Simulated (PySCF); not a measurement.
Constitutional and geometric isomers with formula H6N2Si2. Isolated molecules, 0 K electronic values unless said otherwise. One relaxed conformer stands for each flexible species; it need not be the lowest. Strings in code marks are SMILES.

All values below come from PBE-D3(BJ)/def2-TZVP (PySCF). Excitations are Tamm–Dancoff values on a coarser integration grid. The basis has no diffuse functions, so Rydberg states are missing or too high.

```json
[
 {"species": "`N[SiH2]/[SiH]=N/[H]`", "S1–T1 gap (TDA) (eV)": "0.63", "S1 oscillator strength": "(withheld)", "LUMO (eV)": "-2.59", "T1 excitation (TDA) (eV)": "3.00"},
 {"species": "`N[SiH2]N=[SiH2]`", "S1–T1 gap (TDA) (eV)": "(withheld)", "S1 oscillator strength": "0.015", "LUMO (eV)": "-2.83", "T1 excitation (TDA) (eV)": "2.85"},
 {"species": "`[H]/N=[Si](/N)[SiH3]`", "S1–T1 gap (TDA) (eV)": "(withheld)", "S1 oscillator strength": "0.000", "LUMO (eV)": "(withheld)", "T1 excitation (TDA) (eV)": "3.21"},
 {"species": "`N/[SiH]=N/[SiH3]`", "S1–T1 gap (TDA) (eV)": "0.39", "S1 oscillator strength": "0.000", "LUMO (eV)": "-1.60", "T1 excitation (TDA) (eV)": "3.89"}
]
```

### Question
Fill in the missing entries.

### Answer

- `N[SiH2]/[SiH]=N/[H]`, S1 oscillator strength: 0.004
- `N[SiH2]N=[SiH2]`, S1–T1 gap (TDA) (eV): 0.25
- `[H]/N=[Si](/N)[SiH3]`, S1–T1 gap (TDA) (eV): 0.83
- `[H]/N=[Si](/N)[SiH3]`, LUMO (eV): -1.87
